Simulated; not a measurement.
Trial structure: O3Si, start arrangement: rhombus, atoms in the order Si-O-O-O.

```xyz
4

Si     0.0000     0.7814     0.0000
O      1.3596     0.0000     0.0000
O      0.0000    -0.7814     0.0000
O     -1.3596     0.0000     0.0000
```
Charge 0, spin multiplicity 1.

Level of theory: PBE/def2-TZVP, restricted.

After 13 energy evaluations the energy has fallen by 5.98 eV and the atoms rearrange to a network that is planar, 3 bonds (3 O with 1 neighbour, 1 Si with 3 neighbours). Against the start: No longer counted as bonds: O2–O3 (1.57 → 2.73 Å), O3–O4 (1.57 → 2.73 Å). The end point (D3h): minimum.

Final geometry:
```xyz
4

Si     0.0000     0.0001     0.0000
O      1.3664     0.7888     0.0006
O      0.0000    -1.5776    -0.0012
O     -1.3664     0.7888     0.0006
```

The multiplicity was held at 1; other spin states were not compared, and one may lie lower. Bonds are judged by distance (1.2 times the sum of covalent radii, 1.32 for bridging hydrogen, 1.5 where pieces are held stiffly; atoms across a flat four-ring of two O, N, S or halogen bridges, and doubly bridged s-block atoms, are not joined).
